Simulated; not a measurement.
Harmonic frequencies (cm⁻¹) at PBE0-D4/def2-TZVP from the program: 85, 110, 236, 250, 320, 474, 604, 830, 919, 1013, 1028, 1063, 1286, 1443, 1650, 3121, 3146, 3204.

Each molecule was computed in one conformer, which needn't be the lowest.

Which molecule is it?
A. `C=[CH][AlH][Cl]`
B. `C=[CH][Al]([F])[F]`
C. `FC(F)=[CH][AlH2]`
D. `F/C=[C](\F)[AlH2]`

B.

Wall-clock times of runs on species here: PBE0-D4/def2-TZVP vibrational analysis (4 runs), 1.9 to 2.3 min each. They ran on 2 to 4 threads of Arm Neoverse V1 (where recorded). Some shared hosts; development build.
